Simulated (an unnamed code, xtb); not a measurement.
One start, two levels: GaO4, start arrangement: planar ring, atoms in the order O-O-O-Ga-O.

```xyz
5

O     -0.0705     0.9822    -0.9016
O     -1.2276     0.5223     0.0540
O     -0.6882    -0.6594     0.9349
Ga     0.8022    -0.9298     0.5238
O      1.1840     0.0848    -0.6112
```
Charge 0, spin multiplicity 2.

With GFN2-xTB (xtb 6.7.1) the first stationary point (minimum) lies 282.3 kJ/mol below the start; the network of the start is kept, and the end is planar, 5 bonds (1 Ga with 2 neighbours, 4 O with 2 neighbours), SMILES O1O[O][Ga][O]1; point group C2v.

What does PBE-D3(BJ)/def2-TZVP, unrestricted as run in the unnamed code give from the same start?

A ring with one long O–O contact: the first stationary point (minimum) lies 389.8 kJ/mol below the start; the atoms keep their nearly planar ring shape, but O1–O2 stretches past the distance cutoff for a bond, so the network counts as a chain O–O–Ga–O–O whose two ends stay close together; point group C2v.
Bonds (Å): O1–O5 1.282, O2–O3 1.282, O3–Ga4 2.112, Ga4–O5 2.112; angles (°): O2–O3–Ga4 128.5, O3–Ga4–O5 71.0, O1–O5–Ga4 128.5. The multiplicity was held at 2; other spin states were not compared, and one may lie lower.
GFN2-xTB: This xTB method has no spin polarisation; the multiplicity only sets the occupations.
PBE-D3(BJ): Another start of this set ends 35.88 kJ/mol lower at this level ([O][Ga]1[O]O[O]1; C2v).
PBE-D3(BJ): <S²> = 0.75. Bonds are judged by distance (1.2 times the sum of covalent radii, 1.32 for bridging hydrogen, 1.5 where pieces are held stiffly; atoms across a flat four-ring of two O, N, S or halogen bridges, and doubly bridged s-block atoms, are not joined).
